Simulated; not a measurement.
Relaxation of H6NSi3 (drawn as [SiH3]N1[SiH][SiH2]1). Method: B3LYP (VWN5)-D3(BJ)/def2-TZVP, unrestricted.

Input:
```yaml
crystal:
  periodic: [false, false, false]
  atoms:
    - { symbol: Si, position_ang: [-1.2829, -0.3211, 0.3581] }
    - { symbol: Si, position_ang: [1.4755, -0.388, -0.5893] }
    - { symbol: Si, position_ang: [1.0917, 1.3254, 0.7692] }
    - { symbol: N, position_ang: [0.4363, -0.3462, 0.8756] }
    - { symbol: H, position_ang: [-2.1126, 0.1894, 1.4593] }
    - { symbol: H, position_ang: [-1.7098, -1.6902, 0.0339] }
    - { symbol: H, position_ang: [-1.4851, 0.5314, -0.8259] }
    - { symbol: H, position_ang: [2.7069, -1.1506, -0.3369] }
    - { symbol: H, position_ang: [0.7202, -0.405, -1.8531] }
    - { symbol: H, position_ang: [0.1598, 2.255, 0.1092] }
basis:
  gaussian: { orbitals: def2-TZVP }
hamiltonian:
  xc: b3lyp5
  dispersion: d3bj
magnetization:
  spin_polarized: true
  initial_magnetization: 1
relax:
  f_tol: 0.004
  max_steps: 150
  escape_saddle: false
```

Output:

```
[...]
integrals: 0.11 GiB planned
1202 factors; their error is unknown
mean field: 1.23 GiB planned
mean field -25217.34554888 eV, -926.7203559906 hartree, gradient 1.3e-5 eV, S^2 0.754314; 0 other end points of the search recorded, 0 dependent functions left out
the calculation of the forces begins
reference -25217.34583942 eV, -926.7203666677 hartree; 28, 27 occupied and 150, 151 virtual orbitals, 1202 factors
relax step  18: F+E_penalty+E_count = -25217.86132092 eV  Δ(F+E_penalty+E_count) = -1.420e-4 eV  max|allowed force component| = 1.623e-2 eV/Å  Δτ_max = 0.0502 Å  (33 SCF iters, accepted)
these checks for a lower state are left out or cut short: starts, cluster_reference, orbital_swaps, neighbouring_geometries, increment
integrals: 0.11 GiB planned
1202 factors; their error is unknown
mean field: 1.23 GiB planned
mean field -25217.34558007 eV, -926.7203571369 hartree, gradient 1.9e-5 eV, S^2 0.754329; 0 other end points of the search recorded, 0 dependent functions left out
the calculation of the forces begins
reference -25217.34587038 eV, -926.7203678054 hartree; 28, 27 occupied and 150, 151 virtual orbitals, 1202 factors
relax step  19: F+E_penalty+E_count = -25217.86135525 eV  Δ(F+E_penalty+E_count) = -3.433e-5 eV  max|allowed force component| = 3.943e-2 eV/Å  Δτ_max = 0.0841 Å  (34 SCF iters, accepted)
these checks for a lower state are left out or cut short: starts, cluster_reference, orbital_swaps, neighbouring_geometries, increment
integrals: 0.11 GiB planned
1202 factors; their error is unknown
mean field: 1.23 GiB planned
mean field -25217.34570784 eV, -926.7203618321 hartree, gradient 2.5e-5 eV, S^2 0.754336; 0 other end points of the search recorded, 0 dependent functions left out
the calculation of the forces begins
reference -25217.34599807 eV, -926.7203724981 hartree; 28, 27 occupied and 150, 151 virtual orbitals, 1202 factors
relax step  20: F+E_penalty+E_count = -25217.86155407 eV  Δ(F+E_penalty+E_count) = -1.988e-4 eV  max|allowed force component| = 1.035e-2 eV/Å  Δτ_max = 0.0067 Å  (29 SCF iters, accepted)
these checks for a lower state are left out or cut short: starts, cluster_reference, orbital_swaps, neighbouring_geometries, increment
integrals: 0.11 GiB planned
1202 factors; their error is unknown
mean field: 1.23 GiB planned
mean field evaluation 160: about -25217.3457 eV, gradient 4.8e-4 eV
mean field -25217.34569896 eV, -926.7203615059 hartree, gradient 1.2e-5 eV, S^2 0.754341; 0 other end points of the search recorded, 0 dependent functions left out
the calculation of the forces begins
reference -25217.34598912 eV, -926.7203721692 hartree; 28, 27 occupied and 150, 151 virtual orbitals, 1202 factors
relax step  21: F+E_penalty+E_count = -25217.86158534 eV  Δ(F+E_penalty+E_count) = -3.127e-5 eV  max|allowed force component| = 1.045e-2 eV/Å  Δτ_max = 0.0196 Å  (34 SCF iters, accepted)
these checks for a lower state are left out or cut short: starts, cluster_reference, orbital_swaps, neighbouring_geometries, increment
integrals: 0.11 GiB planned
1202 factors; their error is unknown
mean field: 1.23 GiB planned
mean field -25217.34566741 eV, -926.7203603467 hartree, gradient 1.2e-5 eV, S^2 0.754354; 0 other end points of the search recorded, 0 dependent functions left out
the calculation of the forces begins
reference -25217.34595744 eV, -926.7203710049 hartree; 28, 27 occupied and 150, 151 virtual orbitals, 1202 factors
relax step  22: F+E_penalty+E_count = -25217.86161430 eV  Δ(F+E_penalty+E_count) = -2.896e-5 eV  max|allowed force component| = 7.870e-3 eV/Å  Δτ_max = 0.0314 Å  (32 SCF iters, accepted)
these checks for a lower state are left out or cut short: starts, cluster_reference, orbital_swaps, neighbouring_geometries, increment
integrals: 0.11 GiB planned
1202 factors; their error is unknown
mean field: 1.23 GiB planned
mean field -25217.34563304 eV, -926.7203590834 hartree, gradient 1.2e-5 eV, S^2 0.754357; 0 other end points of the search recorded, 0 dependent functions left out
the calculation of the forces begins
reference -25217.34592300 eV, -926.7203697393 hartree; 28, 27 occupied and 150, 151 virtual orbitals, 1202 factors
relax step  23: F+E_penalty+E_count = -25217.86162430 eV  Δ(F+E_penalty+E_count) = -9.996e-6 eV  max|allowed force component| = 7.228e-3 eV/Å  Δτ_max = 0.0220 Å  (33 SCF iters, accepted)
these checks for a lower state are left out or cut short: starts, cluster_reference, orbital_swaps, neighbouring_geometries, increment
integrals: 0.11 GiB planned
1202 factors; their error is unknown
mean field: 1.23 GiB planned
mean field -25217.34561971 eV, -926.7203585934 hartree, gradient 2.6e-5 eV, S^2 0.754360; 0 other end points of the search recorded, 0 dependent functions left out
the calculation of the forces begins
reference -25217.34590961 eV, -926.7203692473 hartree; 28, 27 occupied and 150, 151 virtual orbitals, 1202 factors
relax step  24: F+E_penalty+E_count = -25217.86163264 eV  Δ(F+E_penalty+E_count) = -8.341e-6 eV  max|allowed force component| = 4.486e-3 eV/Å  Δτ_max = 0.0073 Å  (27 SCF iters, accepted)
these checks for a lower state are left out or cut short: starts, cluster_reference, orbital_swaps, neighbouring_geometries, increment
integrals: 0.11 GiB planned
1202 factors; their error is unknown
mean field: 1.23 GiB planned
mean field -25217.34562918 eV, -926.7203589416 hartree, gradient 1.1e-5 eV, S^2 0.754358; 0 other end points of the search recorded, 0 dependent functions left out
the calculation of the forces begins
reference -25217.34591907 eV, -926.7203695950 hartree; 28, 27 occupied and 150, 151 virtual orbitals, 1202 factors
relax step  25: F+E_penalty+E_count = -25217.86163692 eV  Δ(F+E_penalty+E_count) = -4.281e-6 eV  max|allowed force component| = 1.930e-3 eV/Å  Δτ_max = 0.0036 Å  (28 SCF iters, accepted)
these checks for a lower state are left out or cut short: starts, cluster_reference, orbital_swaps, neighbouring_geometries, increment
integrals: 0.11 GiB planned
1202 factors; their error is unknown
mean field: 1.23 GiB planned
mean field evaluation 192: about -25217.3457 eV, gradient 1.6e-4 eV
mean field -25217.34565020 eV, -926.7203597141 hartree, gradient 2.3e-5 eV, S^2 0.754353; 0 other end points of the search recorded, 0 dependent functions left out
the calculation of the forces begins
reference -25217.34594008 eV, -926.7203703671 hartree; 28, 27 occupied and 150, 151 virtual orbitals, 1202 factors
relax step  26: F+E_penalty+E_count = -25217.86163916 eV  Δ(F+E_penalty+E_count) = -2.241e-6 eV  max|allowed force component| = 2.689e-3 eV/Å  Δτ_max = 0.0047 Å  (27 SCF iters, accepted)
these checks for a lower state are left out or cut short: starts, cluster_reference, orbital_swaps, neighbouring_geometries, increment
integrals: 0.11 GiB planned
1202 factors; their error is unknown
mean field: 1.23 GiB planned
mean field -25217.34566510 eV, -926.7203602615 hartree, gradient 1.6e-5 eV, S^2 0.754351; 0 other end points of the search recorded, 0 dependent functions left out
the calculation of the forces begins
reference -25217.34595497 eV, -926.7203709142 hartree; 28, 27 occupied and 150, 151 virtual orbitals, 1202 factors
relax step  27: F+E_penalty+E_count = -25217.86163989 eV  Δ(F+E_penalty+E_count) = -7.232e-7 eV  max|allowed force component| = 3.200e-3 eV/Å  Δτ_max = 0.0049 Å  (27 SCF iters, accepted)
integrals: 0.11 GiB planned
1202 factors; their error is unknown
mean field: 1.23 GiB planned
mean field -25217.34566510 eV, -926.7203602615 hartree, gradient 1.6e-5 eV, S^2 0.754351; 1 other end points of the search recorded, 0 dependent functions left out
the calculation of the forces begins
reference -25217.34595497 eV, -926.7203709142 hartree; 28, 27 occupied and 150, 151 virtual orbitals, 1202 factors
Total energy: -25217.86192976 eV, -926.7393326380 hartree
Atom 0 at    -1.491583    -0.427930     0.334079 Å, force     0.000887     0.000310    -0.000209 eV/Å
Atom 1 at     1.602654    -0.259040    -0.677211 Å, force     0.003200    -0.000177    -0.000918 eV/Å
Atom 2 at     1.246145     1.290831     0.911918 Å, force     0.000256     0.000046    -0.000452 eV/Å
Atom 3 at     0.170546     0.036456     0.302283 Å, force    -0.002733     0.000415     0.001391 eV/Å
Atom 4 at    -2.196227     0.387202     1.351795 Å, force    -0.000364     0.000259     0.000402 eV/Å
Atom 5 at    -1.630166    -1.865459     0.672941 Å, force    -0.000124    -0.000661     0.000158 eV/Å
Atom 6 at    -2.122660    -0.207089    -0.991328 Å, force    -0.000290    -0.000001    -0.000336 eV/Å
Atom 7 at     2.339177    -1.510312    -0.392568 Å, force    -0.000506    -0.000128    -0.000290 eV/Å
Atom 8 at     1.396097    -0.102693    -2.135062 Å, force    -0.000121    -0.000201    -0.000008 eV/Å
Atom 9 at     0.686016     2.658135     0.623252 Å, force    -0.000205     0.000138     0.000263 eV/Å
Dipole moment:     0.059207    -0.000492    -0.053999 e Å
```

Vibrations at the relaxed geometry, end of the output:

```
Atom 1 at     1.602654    -0.259040    -0.677211 Å, force     0.003126    -0.000177    -0.000884 eV/Å
Atom 2 at     1.246145     1.290831     0.911918 Å, force     0.000248     0.000006    -0.000341 eV/Å
Atom 3 at     0.170546     0.036456     0.302283 Å, force    -0.002730     0.000508     0.001283 eV/Å
Atom 4 at    -2.196227     0.387202     1.351795 Å, force    -0.000318     0.000293     0.000370 eV/Å
Atom 5 at    -1.630166    -1.865459     0.672941 Å, force    -0.000108    -0.000679     0.000142 eV/Å
Atom 6 at    -2.122660    -0.207089    -0.991328 Å, force    -0.000272     0.000020    -0.000340 eV/Å
Atom 7 at     2.339177    -1.510312    -0.392568 Å, force    -0.000517    -0.000126    -0.000288 eV/Å
Atom 8 at     1.396097    -0.102693    -2.135061 Å, force    -0.000119    -0.000209    -0.000028 eV/Å
Atom 9 at     0.686016     2.658135     0.623252 Å, force    -0.000161     0.000205     0.000223 eV/Å
Dipole moment:     0.059207    -0.000493    -0.054004 e Å
Vibrations: 30.48 125.44 143.31 366.63 422.24 496.97 547.55 582.90 639.26 670.46 710.81 723.01 806.04 950.65 959.26 967.79 985.03 1090.05 2061.21 2207.62 2214.62 2221.49 2225.27 2234.07 cm⁻¹, zero-point energy 1.511501 eV
```

Outcome: the intended bonds are there; minimum. Another start of this set ends 0.375 eV lower at this level (N1[SiH2][SiH][SiH2]1; Cs). <S²> = 0.75. Bonds are judged by distance (1.2 times the sum of covalent radii, 1.32 for bridging hydrogen, 1.5 where pieces are held stiffly; atoms across a flat four-ring of two O, N, S or halogen bridges, and doubly bridged s-block atoms, are not joined).
